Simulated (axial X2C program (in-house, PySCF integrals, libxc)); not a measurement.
# Worked dissociation energy of AtC⁻: PBE0, two-component

Calculated with an axial X2C code built on PySCF integrals. Two-component (2c) means X2C with spin–orbit coupling and atomic mean-field two-electron Coulomb and Gaunt terms. Basis: At dyall-acv3z [13s15p11d6f1g], C dyall-av3z [8s7p3d2f] (cores contracted in-house); Gaussian nuclei, density fitting, unrestricted open shells. Masses: At 209.987 u, C 12.000 u.

Molecular state: Ω = 1 (⟨Sz⟩ = 1.00, ⟨Lz⟩ = 0.00 at PBE0).

```
E(At-) (2M_J = 0) : -22884.806429 hartree
E(C) (2M_J = 2)   : -37.821174 hartree
E(AtC⁻) at Re     : -22922.688571 hartree
ωe                : 363.4 cm⁻¹
ωexe              : 3.15 cm⁻¹
```

Work out De and D0.

De = -22884.806429 + (-37.821174) − (-22922.688571) = 0.06097 hartree = 1.659 eV. The zero-point energy is ωe/2 − ωexe/4 = 181 cm⁻¹ = 0.022 eV, so D0 = 1.637 eV.

One determinant describes the state; a PBE0 search over occupations chose it and may have missed a lower one. Dissociation energies refer to the lowest single-determinant-based atoms at the same level and basis. Density functionals use the spin component along the axis (collinear). In 2c an atomic determinant is not the ground J level, so De misses part of the atomic spin–orbit lowering. This holds for PBE0. The functionals have no current-density term, which raises determinants with orbital currents, atoms included. With several unpaired electrons one determinant need not be a pure state. Open-shell Ω = 0 determinants with evenly filled partner blocks cannot be reached by this program, so the Ω shown need not be the lowest component. This is the Ω = 1 component of a π² triplet; the 0⁺ component is not one determinant and can lie lowest. The highest occupied level of some functionals is positive through self-interaction error; at Hartree–Fock it is bound.

Each atomic determinant is the lowest at this level and need not be a pure J level. Totals compare only within one Hamiltonian and basis.

The calculation behind this (2 atoms in its input) took 19 s (wall time) on one thread of Arm Neoverse V1. The host was shared with other jobs.
